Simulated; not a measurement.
Polarisability of the astatine ion At7+, [Xe] 4f14 5d10, at imaginary frequency. Method: scalar-relativistic Kohn-Sham, LDA (Slater exchange, Perdew-Wang correlation), spin-polarised, spherical densities, finite nucleus; Fermi nuclear charge, rms radius 5.5391 fm; computed with a radial shooting solver on a logarithmic mesh with Libxc functionals. Response by self-consistent Sternheimer equations with the Hartree and adiabatic LDA kernel, the relativistic mass of each level held fixed and spin-orbit coupling left out.

| w (hartree) | alpha1(iw) (bohr^3) | alpha2(iw) (bohr^5) |
|---|---|---|
| 0.00266 | 1.843 | 3.251 |
| 0.0143 | 1.843 | 3.250 |
| 0.0360 | 1.843 | 3.249 |
| 0.0697 | 1.842 | 3.244 |
| 0.118 | 1.839 | 3.233 |
| 0.186 | 1.834 | 3.208 |
| 0.280 | 1.822 | 3.156 |
| 0.413 | 1.799 | 3.058 |
| 0.605 | 1.751 | 2.885 |
| 0.892 | 1.657 | 2.612 |
| 1.35 | 1.479 | 2.233 |
| 2.12 | 1.172 | 1.761 |
| 3.59 | 0.7428 | 1.189 |
| 6.94 | 0.3271 | 0.5621 |
| 17.5 | 0.08652 | 0.1288 |

Static values: alpha1 = 1.843 bohr^3 (0.2731 angstrom^3; uncoupled 2.847), alpha2 = 3.251 bohr^5, alpha3 = 7.265 bohr^7. C6 = 7.518, C8 = 60.26, triple-dipole C9 = 9.957 atomic units. One-pole (London) frequency 4 C6 / (3 alpha1^2) = 2.951 hartree, against 4.537 for minus the highest occupied eigenvalue.

Cost: the run behind this needed 1.7 s of wall time on one thread (processor not recorded).
